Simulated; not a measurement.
Start from `C[O][SnH3]` and change one atom or group to get `SC[O][SnH3]`.

PBE0-D4/def2-TZVP geometries, multiplicity 1. Each molecule was computed in one conformer, which needn't be the lowest.

Elements past krypton have def2 core potentials.

| property | `C[O][SnH3]` |
| --- | --- |
| LUMO energy (ωB97M-V/def2-TZVPP) / eV | 1.07 |
| size of the dipole moment (ωB97M-V/def2-TZVPP) / D | 1.45 |
| LUMO energy (PBE/def2-TZVPP) / eV | -1.19 |
| HOMO energy (ωB97M-V/def2-TZVPP) / eV | -9.88 |
| HOMO–LUMO gap (ωB97M-V/def2-TZVPP) / eV | 10.95 |
| HOMO energy (PBE/def2-TZVPP) / eV | -5.95 |

Problem. Give the same properties after the change, and the shifts. (Estimate.)

Solution. Computed: 
```tsv
property	`SC[O][SnH3]`	shift
LUMO energy (ωB97M-V/def2-TZVPP) / eV	1.04	-0.03
size of the dipole moment (ωB97M-V/def2-TZVPP) / D	0.75	-0.70
LUMO energy (PBE/def2-TZVPP) / eV	-1.27	-0.08
HOMO energy (ωB97M-V/def2-TZVPP) / eV	-9.44	0.44
HOMO–LUMO gap (ωB97M-V/def2-TZVPP) / eV	10.47	-0.48
HOMO energy (PBE/def2-TZVPP) / eV	-5.92	0.03
```

With PBE0 the HOMO rises by 0.30 eV and the LUMO falls by 0.06 eV, so the gap narrows by about 0.36 eV. PBE moves the HOMO by 0.03 eV and ωB97M-V by 0.44 eV. Dipoles are sizes alone; their direction can turn.

Positive LUMOs are unbound, so they and the gaps depend on the basis.

Wall times of runs on species here (9 to 10 atoms): PBE0-D4/def2-TZVPP single point (2 runs), 2.5 to 2.9 s each on 2 to 4 threads; PBE0-D4/def2-TZVP vibrational analysis, 1.7 min on 2 threads. The processor was Arm Neoverse V1 (where recorded). Some hosts were shared, so the times are rough. The program was a development build.
